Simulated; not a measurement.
Two isomers of C3H2F4: A = `C=C(F)C(F)(F)F`, B = `F/C=C/C(F)(F)F`.

Program: an electronic-structure code. Geometries: PBE0-D4/def2-TZVP. ΔE: electronic, gas phase. CCSD(T)/CBS is the MP2 limit (def2-TZVPP, def2-QZVPP) plus CCSD(T) − MP2 in def2-TZVPP, frozen cores. Functionals use def2-TZVPP. B3LYP here is the variant with VWN-RPA as its local correlation; programs differ in this.

A:

Z-matrix (Å, degrees):
```
C
F 1 1.335
C 1 1.505 2 110.9
F 1 1.332 2 108.1 3 -122.2
F 1 1.335 2 107.4 3 121.4
F 3 1.331 1 111.1 2 59.8
C 3 1.315 1 125.9 2 -120.2
H 7 1.082 3 120.5 1 180.0
H 7 1.079 3 119.9 1 -0.0
```

B:

Z-matrix (Å, degrees):
```
C
F 1 1.341
F 1 1.339 2 107.3
C 1 1.485 2 111.3 3 -123.7
F 1 1.341 2 106.6 3 114.8
C 4 1.319 1 121.6 2 120.5
H 4 1.082 1 116.6 2 -59.4
F 6 1.326 4 121.5 1 180.0
H 6 1.083 4 125.3 1 0.0
```

Which is lower in electronic energy at CCSD(T)/CBS, and by how much? (Estimate.)

Computed: B, by 1.7 kcal/mol.

Give E(B) − E(A) in kcal/mol with PBE-D4, CCSD(T)/def2-SVP, B3LYP-D4, ωB97M-V, CCSD/def2-TZVPP, B3LYP, PBE0-D4. (Estimate.)

Computed: PBE-D4 -1.9, CCSD(T)/def2-SVP -1.6, B3LYP-D4 -1.9, ωB97M-V -1.8, CCSD/def2-TZVPP -1.7, B3LYP -2.2, PBE0-D4 -2.0. None reverses the order clearly.

Does the order hold for the free energy at 298.15 K (harmonic terms from PBE0-D4)? (Best estimate.)

Computed: Yes: G(B) − G(A) = -1.6 kcal/mol.

Largest T1 diagnostic: 0.012.

Leaving LDA and LC-ωPBE aside and taking each functional with its dispersion term where it has one, the values, not all of them listed here, spread over 0.6 kcal/mol, from B2PLYP to B97M-V.

Wall times of runs on species here (9 atoms): PBE-D4/def2-TZVPP single point (2 runs), 2 to 3.4 s each on 2 to 4 threads; B3LYP-D4/def2-TZVPP single point (2 runs), 3.5 to 6 s each on 2 to 4 threads; CCSD(T)/def2-SVP single point (2 runs), 8 to 18 s each on 2 to 4 threads; CCSD(T)/def2-TZVPP single point (2 runs), 4.6 s to 3.3 min each on 2 to 4 threads, plus one NVIDIA H100 GPU for one of the runs. The processor wasn't recorded. Some GPUs were shared with other jobs. The program was a development build.
